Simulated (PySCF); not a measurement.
# Identify the compound

Molecular formula: C$_{6}$H$_{14}$OSi. Simulated spectra:

¹H NMR (400 MHz, computed): δ 4.24 (m, 2H), 4.08 (m, 1H), 3.20 (m, 2H), 1.01 (t, 3H), 0.72 (m, 2H), 0.52 (m, 2H), 0.50 (m, 2H).

¹³C{¹H} NMR (computed): δ 69.5, 13.0, 9.2, 8.2.

Theoretical values (PySCF 2.14.0 with density-fitted response routines): shielding tensors at PBE0/pcSseg-1 (GIAO), PBE0-D3(BJ)/def2-SVP geometry. A single conformation, fast rotation and ring inversion assumed for equivalent nuclei, no solvent model, non-relativistic.

Shifts are taken against calculated references (same method and geometry level): ¹H and ¹³C against TMS.

Choose the structure that fits.
A. C=C(O[SiH3])C(C)(C)C
B. CC(=O)[SiH2]C(C)(C)C
C. CC(C)OC1C[SiH2]C1
D. CC[SiH]1CCOCC1

## Answers

D. 

The formula gives 1 degree of unsaturation (1 ring in the answer). 4 carbon signals for 6 carbons: some carbons are equivalent by symmetry or fast rotation. Carbon types of the structure: 5 × CH2, 1 × CH3, leaving 1 H on heteroatoms. δC 69.5: sp3 CH2 bonded to O; pulled downfield by the heteroatom. δC 9.2: methyl carbon; saturated and bonded to C and H only. δH 4.24, 3.20: hydrogen on an sp3 CH2 bonded to O; its carbon carries O, an electronegative neighbour. δH 4.08: hydrogen on a silicon bonded to 3 C, in a 6-membered ring. δH 0.72, 0.52, 0.50: hydrogen on an sp3 CH2 bonded to Si; an electropositive neighbour shields it, as in TMS itself.

The others: CC(C)OC1C[SiH2]C1 has carbons computed at 76.3, 75.1, 25.4, 24.0, with a different DEPT pattern; CC(=O)[SiH2]C(C)(C)C would give 3 signals for carbon-bound and other non-exchanging H, not 7; C=C(O[SiH3])C(C)(C)C would give 4 signals for carbon-bound and other non-exchanging H, not 7.

Shifts are as computed. Against solution values, carbons near 30 ppm lie about +2 ppm off and those near 130 ppm about +5 ppm. Of 1309 compounds with measured shifts, 239 miss one by over three times the rms of a fit or turn the order of signals round; such compounds aren't used in these exercises. No couplings were computed; multiplicities are counted from neighbouring protons, with m where these are inequivalent, close in shift, in a saturated or five-membered ring or joined by F or P, and br s for small geminal =CH2 splittings.

Run times: 4 timed runs behind this (PBE0/pcSseg-1 NMR shielding; inputs of 22 atoms) took 70 to 89 s of wall time each, on one thread of Arm Neoverse N1. The hosts were shared with other jobs.
